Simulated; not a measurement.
Reactions of FGeH4N (`[NH2][GeH2][F]`).

Gas-phase electronic energies from the program, PBE0-D4/def2-TZVP geometries. CCSD(T)/CBS is the MP2 limit (def2-TZVPP, def2-QZVPP) plus CCSD(T) − MP2 in def2-TZVPP, frozen cores. This one scheme is used for every species. For Ge outer-core shells are correlated without core-valence functions, which leaves a few kJ/mol of doubt a bond. Scalar relativity is left out up to krypton. Each species was taken in one conformer, which may not be the lowest.

Order these by ΔE at CCSD(T)/CBS, lowest first. (Best estimate.)
A. `[NH2][GeH2][F]` + `[NH2][GeH2][OH]` → `[NH2][GeH2][O][GeH2][NH2]` + H–F
B. `[NH2][GeH2][F]` + `OC(F)(F)F` → `[F][GeH2][O]C(F)(F)F` + NH₃
C. `[NH2][GeH2][F]` + `[OH][GeH3]` → `[F][GeH2][O][GeH3]` + NH₃
D. `[NH2][GeH2][F]` + H₂O → `[NH2][GeH2][OH]` + H–F

C (-34.2 kJ/mol), B (-18.4 kJ/mol), A (+11.4 kJ/mol), D (+44.7 kJ/mol).

Largest T1 diagnostic: 0.012, for `[F][GeH2][O][GeH3]`.

Wall-clock times of runs on species here: MP2/def2-QZVPP single point (5 runs), 11 to 25 s each. They ran on 2 to 4 threads of AMD EPYC 7R13 or Arm Neoverse V1 (where recorded), plus one NVIDIA H100 GPU for 2 of the runs. Some shared hosts and GPUs; development build.
